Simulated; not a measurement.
Consider the formal exchange of groups at the Se–Si bond: `N=C[SiH2][SeH]` + `[NH]1[AlH][SiH2]1` → `[SeH][SiH]1[NH][AlH]1` + `N=C[SiH3]`.

Calculated with an electronic-structure code (gas phase, PBE0-D4/def2-TZVP geometries, no zero-point term in ΔE). CCSD(T)/CBS adds triple-zeta CCSD(T) − MP2 to the extrapolated MP2 energy (def2 sets, frozen cores). Functionals use def2-TZVPP. B3LYP here is the variant with VWN-RPA as its local correlation; programs differ in this. For Se outer-core shells are correlated without core-valence functions, which leaves a few kJ/mol of doubt a bond. Scalar relativity is left out up to krypton. One conformer a species, not always the lowest.

```
             level  ΔE (kJ/mol)  difference from CCSD(T)/CBS
         r2SCAN-D4        -11.9                         -0.2
           PBE0-D4        -11.4                          0.3
          B3LYP-D4        -12.0                         -0.3
           ωB97X-V        -10.0                          1.7
           ωB97M-V        -10.8                          0.9
               PBE        -12.8                         -1.1
            r2SCAN        -12.0                         -0.3
              PBE0        -11.3                          0.4
             B3LYP        -11.7                          0.0
    MP2/def2-TZVPP        -12.3                         -0.6
SCS-MP2/def2-TZVPP        -11.6                          0.1
     HF/def2-QZVPP         -8.2                          3.5
    MP2/def2-QZVPP        -12.4                         -0.7
SCS-MP2/def2-QZVPP        -11.6                          0.1
      HF/CBS(def2)         -8.2                          3.5
     MP2/CBS(def2)        -12.5                         -0.8
       CCSD(T)/CBS        -11.7                            0
```

Largest T1 diagnostic among the species: 0.015.

In def2-TZVPP, CCSD(T) changes the Hartree–Fock value by −3.4 kJ/mol (the triples alone add −1.2 kJ/mol) and MP2 changes it by −4.2 kJ/mol.

CCSD(T)/CBS has its own doubt, a few kJ/mol and more with outer-core shells, so smaller differences from it don't rank the levels.

Wall-clock times of runs on species here (7 to 9 atoms): PBE0-D4/def2-TZVPP single point (4 runs), 1.8 to 2.6 s each; r2SCAN-D4/def2-TZVPP single point (4 runs), 3.1 to 4.4 s each; B97M-V/def2-TZVPP single point (3 runs), 6 to 8 s each; wB97M-V/def2-TZVPP single point (4 runs), 7 to 11 s each; PBE0-D4/def2-TZVP relaxation (4 runs), 15 to 36 s each; PBE0-D4/def2-TZVP vibrational analysis (3 runs), 52 to 88 s each. They ran on 2 to 4 threads of Arm Neoverse V1 or Arm Neoverse V2. The hosts were shared with other jobs. The program was a development build.
